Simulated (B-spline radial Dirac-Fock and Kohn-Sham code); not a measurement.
## Auger decay of the 2s hole in Fm³⁺

System: Fm³⁺ in the configuration [Rn] 5f11, inside a Watson sphere of charge -3 and radius 2.4 Å (a model of the Madelung potential; inside it an electron's potential energy is raised by 18.0 eV).

Level of theory: independent-particle rates on relativistic LDA orbitals of the hole state (multipoles up to L = 3, Coulomb Auger matrix elements, transition energies from Dirac-Fock); a B-spline atomic structure program. Kinetic energies are configuration averages from the vacuum level; the two-hole energies are estimated from single-hole states.

| transition | kinetic energy (eV) | width (meV) | share (%) |
| --- | --- | --- | --- |
| L1-L2N6 | – | 195 | 1.4 |
| L1-L2N7 | – | 262 | 1.9 |
| L1-L2O1 | 436.2 | 96.4 | 0.7 |
| L1-L3M3 | 1152.3 | 410 | 3.0 |
| L1-L3M4 | 1788.3 | 3350 | 24.5 |
| L1-L3M5 | 2063.0 | 3940 | 28.7 |
| L1-L3N1 | 4677.2 | 252 | 1.8 |
| L1-L3N2 | 4873.5 | 101 | 0.7 |
| L1-L3N3 | 5258.8 | 112 | 0.8 |
| L1-L3N4 | 5568.7 | 568 | 4.1 |
| L1-L3N5 | 5639.2 | 653 | 4.8 |
| L1-L3N6 | – | 326 | 2.4 |
| L1-L3N7 | – | 382 | 2.8 |
| L1-L3O4 | 6519.9 | 118 | 0.9 |
| L1-L3O5 | 6535.3 | 134 | 1.0 |
| L1-M1M1 | 13025.4 | 92.5 | 0.7 |
| L1-M1M2 | 13470.4 | 197 | 1.4 |
| L1-M1M3 | 14850.1 | 258 | 1.9 |
| L1-M1M4 | 15490.3 | 183 | 1.3 |
| L1-M1M5 | 15753.5 | 208 | 1.5 |
| L1-M2M5 | 16175.3 | 94.9 | 0.7 |
| L1-M4M5 | 18202.9 | 272 | 2.0 |
| L1-M5M5 | 18468.1 | 68.0 | 0.5 |
| L1-M1N3 | 18916.6 | 69.7 | 0.5 |

A dash stands for an energy that rests on an unreliable hole state.

Coster-Kronig rates are the weakest part of this model and often come out 1.5 to 2.5 times too large. The listed channels hold 90 % of the non-radiative rate. Summed by principal shells, of 13.7 eV in all: LLM 56.2 %, LLN 20.8 %, LMM 10.5 %, LLO 5.3 %, LMN 4.8 %, LMO 1.1 %.

Values without a named source are computed, but for edge energies of neutral atoms, which are taken from tables.
